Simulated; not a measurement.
Values are calculated unless marked as measured or tabulated.
Eu4+, 59 electrons, occupied as [Kr] 4d10 4f7 5s2 5p4 (not the ground configuration). Code: a radial shooting solver on a logarithmic mesh with Libxc functionals. Model: scalar-relativistic Kohn-Sham, PBE, spin-polarised, spherical densities, finite nucleus; open shells are filled with parallel spins first (spin-orbit coupling, left out, can overturn this in heavy ions); Fermi nuclear charge, rms radius 5.1115 fm.

Local quantities along the radius. ELF = 1/(1 + alpha^2) is the electron localisation function; alpha = (tau - tau_W)/tau_unif compares the Pauli kinetic energy density with that of the uniform gas (summed over spins). tau is taken from the large components.

```
   r/bohr * ELF (the largest magnitude, 0.999, reaches the edge; | marks zero)
0.0009127 |                                                      *
 0.001208 |                                                      *
 0.001598 |                                                      *
 0.002097 |                                                      *
 0.002775 |                                                      *
 0.003672 |                                                      *
 0.004858 |                                                      *
 0.006377 |                                                      *
 0.008437 |                                                      *
  0.01116 |                                                     *
  0.01465 |                                                  *
  0.01939 |                                         *
  0.02565 |                        *
  0.03367 |                 *
  0.04455 |                          *
  0.05895 |                                      *
  0.07799 |                                      *
   0.1024 |                        *
   0.1355 |                   *
   0.1792 |                                   *
   0.2352 |                                       *
   0.3113 |                  *
   0.4118 |                 *
   0.5406 |                                      *
   0.7153 |                                  *
   0.9464 |                   *
    1.252 |                        *
    1.644 |                                *
    2.175 |                    *
    2.877 |  *
    3.777 *
    4.997 *
```

On this mesh the ELF has minima near r = 0.034, 0.12, 0.36, 1.1 bohr, which separate the shells, and maxima near 0.068 (0.75), 0.21 (0.74), 0.62 (0.72), 1.6 (0.59).

Cost: the run behind this took 0.33 s on one thread of Arm Neoverse N1. The host was shared with other jobs.
